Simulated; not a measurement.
Reaction (ligand exchange at a Mo–F bond): `C[O][Mo](=[O])(=[O])[F]` + CH₃OH → `C[O][Mo](=[O])(=[O])[O]C` + H–F

Computed with an electronic-structure code on PBE0-D4/def2-TZVP structures; ΔE is electronic, products minus reactants. CCSD(T)/CBS adds triple-zeta CCSD(T) − MP2 to the extrapolated MP2 energy (def2 sets, frozen cores). This one scheme is used for every species. Functionals use def2-TZVPP. B3LYP here is the variant with VWN-RPA as its local correlation; programs differ in this. HSE06 is defined as in plane-wave codes. def2 core potentials past Kr. For Mo outer-core shells are correlated without core-valence functions, which leaves a few kJ/mol of doubt a bond. Each species was taken in one conformer, which may not be the lowest.

```json
{"level": "r2SCAN-D4", "ΔE (kJ/mol)": "21.7", "difference from CCSD(T)/CBS": "10.4"}
{"level": "B3LYP-D4", "ΔE (kJ/mol)": "16.8", "difference from CCSD(T)/CBS": "5.5"}
{"level": "HSE06-D4", "ΔE (kJ/mol)": "17.5", "difference from CCSD(T)/CBS": "6.2"}
{"level": "ωB97M-V", "ΔE (kJ/mol)": "22.8", "difference from CCSD(T)/CBS": "11.5"}
{"level": "B2PLYP", "ΔE (kJ/mol)": "19.8", "difference from CCSD(T)/CBS": "8.5"}
{"level": "r2SCAN0", "ΔE (kJ/mol)": "21.3", "difference from CCSD(T)/CBS": "10.0"}
{"level": "LC-ωPBE", "ΔE (kJ/mol)": "29.5", "difference from CCSD(T)/CBS": "18.2"}
{"level": "HF/def2-SVP", "ΔE (kJ/mol)": "25.5", "difference from CCSD(T)/CBS": "14.2"}
{"level": "SCS-MP2/def2-TZVPP", "ΔE (kJ/mol)": "14.4", "difference from CCSD(T)/CBS": "3.1"}
{"level": "MP2/def2-QZVPP", "ΔE (kJ/mol)": "8.2", "difference from CCSD(T)/CBS": "-3.1"}
{"level": "CCSD(T)/CBS", "ΔE (kJ/mol)": "11.3", "difference from CCSD(T)/CBS": "0"}
```

Largest T1 diagnostic among the species: 0.024, so the coupled-cluster value is less sure than usual.

Leaving LDA and LC-ωPBE aside and taking each functional with its dispersion term where it has one, the values, not all of them listed here, spread over 10.1 kJ/mol, from PBE-QIDH to B97M-V. LDA lies −10.6 kJ/mol from PBE without D4. From BLYP to BHLYP (50 % exact exchange), in def2-TZVPP and without D4, ΔE moves by −4.0 kJ/mol. The D4 term adds −9.2 kJ/mol with B3LYP and −5.3 kJ/mol with PBE0; it sums over pairs of atoms, weighted by their polarisabilities, and B3LYP, whose exchange is more repulsive, gets the larger term.

CCSD(T)/CBS has its own doubt, a few kJ/mol and more with outer-core shells, so smaller differences from it don't rank the levels.

Wall-clock times of runs on species here (2 to 13 atoms): PBE0-D4/def2-TZVPP single point (4 runs), 0.15 to 9.5 s each on 2 to 4 threads, plus one NVIDIA H100 GPU for one of the runs; B97M-V/def2-TZVPP single point (4 runs), 0.45 to 12 s each on 2 to 4 threads, plus one NVIDIA H100 GPU for one of the runs; CCSD(T)/def2-TZVPP single point (4 runs), 0.25 s to 8.4 min each on 2 to 4 threads, plus one NVIDIA H100 GPU for one of the runs; PBE0-D4/def2-TZVP vibrational analysis (4 runs), 1.2 s to 2.7 min each on 2 to 4 threads, plus one NVIDIA H100 GPU for one of the runs. They ran on AMD EPYC 7R13 or Arm Neoverse V1 (where recorded). Some hosts and some GPUs were shared, and the program was a development build.
